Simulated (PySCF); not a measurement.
Isomers of H6N2Si2. All species are isolated molecules in the gas phase. One relaxed conformer stands for each flexible species; it need not be the lowest. Strings in code marks are SMILES.

The numbers are results of PBE-D3(BJ)/def2-TZVP run with PySCF, not measurements. 

| species | S1 oscillator strength | LUMO (eV) | HOMO (eV) |
|---|---|---|---|
| `N(=[SiH]\[SiH2]N)/[H]` | 0.004 | -2.59 | -5.98 |
| `N[SiH2]N=[SiH2]` | 0.015 | -2.83 | ___ |
| `[H]/N=[Si](/N)[SiH3]` | ___ | ___ | -5.56 |
| `N/[SiH]=N/[SiH3]` | 0.000 | -1.60 | -5.79 |

Fill in the missing entries.


- `N[SiH2]N=[SiH2]`, HOMO (eV): -5.82
- `[H]/N=[Si](/N)[SiH3]`, S1 oscillator strength: 0.000
- `[H]/N=[Si](/N)[SiH3]`, LUMO (eV): -1.87
